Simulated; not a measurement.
Problem. Species: Lr4+. Configuration: [Hg] 5f13 6p5 7s1 (not the ground configuration). All-electron calculation, Dirac Kohn-Sham, PBE, spin-unpolarised, spherical densities, point nucleus; open shells fill j = l - 1/2 first. Program: a radial shooting solver on a logarithmic mesh with Libxc functionals. Some entries of the table are withheld. Estimate them.

orbital,occ.,eigenvalue (Ry),<1/r> (bohr^-1)
1s1/2,2,-11311.25,154.8
2s1/2,2,-2212.477,40.21
2p1/2,2,-2139.022,39.97
2p3/2,4,-1635.827,26.01
3s1/2,2,-580.2724,14.34
3p1/2,2,-547.2928,14.19
3p3/2,4,-427.9353,10.47
3d3/2,4,-378.9547,10.38
3d5/2,6,-356.6536,9.734
4s1/2,2,-159.7545,6.131
4p1/2,2,-144.4993,6.000
4p3/2,4,-111.6668,4.732
4d3/2,4,(1),4.561
4d5/2,6,(2),4.334
4f5/2,6,-52.22342,(3)
4f7/2,8,-50.61166,(4)
5s1/2,2,(5),2.794
5p1/2,2,-33.75964,2.674
5p3/2,4,-25.03289,2.184
5d3/2,4,-15.92388,1.967
5d5/2,6,-14.64688,1.874
6s1/2,2,-8.63087,1.182
6p1/2,2,-6.63389,(6)
6p3/2,3,-5.12181,(7)
5f5/2,6,-4.47176,1.408
5f7/2,7,-4.26428,1.370
7s1/2,1,-2.76125,0.4995

Solution. 
(1) 4d3/2 eigenvalue (Ry): -88.47802
(2) 4d5/2 eigenvalue (Ry): -82.77552
(3) 4f5/2 <1/r> (bohr^-1): 4.103
(4) 4f7/2 <1/r> (bohr^-1): 4.018
(5) 5s1/2 eigenvalue (Ry): -40.13434
(6) 6p1/2 <1/r> (bohr^-1): 1.065
(7) 6p3/2 <1/r> (bohr^-1): 0.8669

The run behind this took 0.22 s of wall time on one thread (processor not recorded).
